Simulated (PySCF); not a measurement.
Isomers of C3H6F2Si.

All values: PBE0/pcSseg-1 (PySCF) at GFN2-xTB geometries, gas phase, one conformer each.

Problem. Rank by HOMO–LUMO gap, highest first.
A. `[F:1]/[CH:2]=[CH:3]\[CH2:4][SiH2:5][F:6]` with C2–C3–C4–Si5 -99°, C3–C4–Si5–F6 -60°
B. `[CH3:1]/[C:2]([F:3])=[CH:4]\[SiH2:5][F:6]` with C2–C4–Si5–F6 43°
C. `[CH2:1]=[C:2]([F:3])[CH2:4][SiH2:5][F:6]` with C1–C2–C4–Si5 -113°, C2–C4–Si5–F6 177°
D. `[F:1][CH2:2][C@@H:3]1[CH2:4][Si@H:5]1[F:6]` with F1–C2–C3–C4 61°

Solution. D (7.86 eV), C (7.43 eV), A (7.21 eV), B (7.08 eV).

Problem. Rank by HOMO energy, lowest first.
A. `[CH3:1]/[C:2]([F:3])=[CH:4]\[SiH2:5][F:6]` with C2–C4–Si5–F6 43°
B. `[F:1]/[CH:2]=[CH:3]\[CH2:4][SiH2:5][F:6]` with C2–C3–C4–Si5 -99°, C3–C4–Si5–F6 -60°
C. `[CH2:1]=[C:2]([F:3])[CH2:4][SiH2:5][F:6]` with C1–C2–C4–Si5 -113°, C2–C4–Si5–F6 177°
D. `[F:1]/[CH:2]=[C:3](/[F:4])[CH2:5][SiH3:6]` with C2–C3–C5–Si6 101°

Solution. A (-7.75 eV), C (-7.43 eV), B (-7.21 eV), D (-6.99 eV).

All values together:

```
            SMILES  μ (D)  HOMO (eV)  LUMO (eV)  lowest IAO charge (e)  highest IAO charge (e)  lowest Hirshfeld charge (e)  highest Hirshfeld charge (e)
    C=C(F)C[SiH2]F   1.23      -7.43       0.00             -0.587 (C)             +1.112 (Si)                   -0.212 (F)                   +0.441 (Si)
  F/C=C(/F)C[SiH3]   0.72      -6.99       0.33             -0.558 (C)             +0.617 (Si)                   -0.163 (C)                   +0.324 (Si)
FC[C@@H]1C[Si@H]1F   1.30      -7.19       0.67             -0.566 (C)             +1.132 (Si)                   -0.204 (F)                   +0.427 (Si)
  C/C(F)=C\[SiH2]F   1.04      -7.75      -0.67             -0.557 (C)             +1.090 (Si)                   -0.208 (F)                   +0.425 (Si)
    F/C=C\C[SiH2]F   0.79      -7.21       0.00             -0.568 (C)             +1.105 (Si)                   -0.213 (F)                   +0.437 (Si)
```

Conformers: `[CH2:1]=[C:2]([F:3])[CH2:4][SiH2:5][F:6]` with C1–C2–C4–Si5 -113°, C2–C4–Si5–F6 177°; `[F:1]/[CH:2]=[C:3](/[F:4])[CH2:5][SiH3:6]` with C2–C3–C5–Si6 101°; `[F:1][CH2:2][C@@H:3]1[CH2:4][Si@H:5]1[F:6]` with F1–C2–C3–C4 61°; `[CH3:1]/[C:2]([F:3])=[CH:4]\[SiH2:5][F:6]` with C2–C4–Si5–F6 43°; `[F:1]/[CH:2]=[CH:3]\[CH2:4][SiH2:5][F:6]` with C2–C3–C4–Si5 -99°, C3–C4–Si5–F6 -60°.

Timing: 5 timed runs behind this (PBE0/pcSseg-1 NMR shielding; inputs of 12 atoms) took 12 to 30 s of wall time each (median 19 s), on one thread of various Arm Neoverse and Intel Xeon processors. The hosts were shared, so the times are rough.
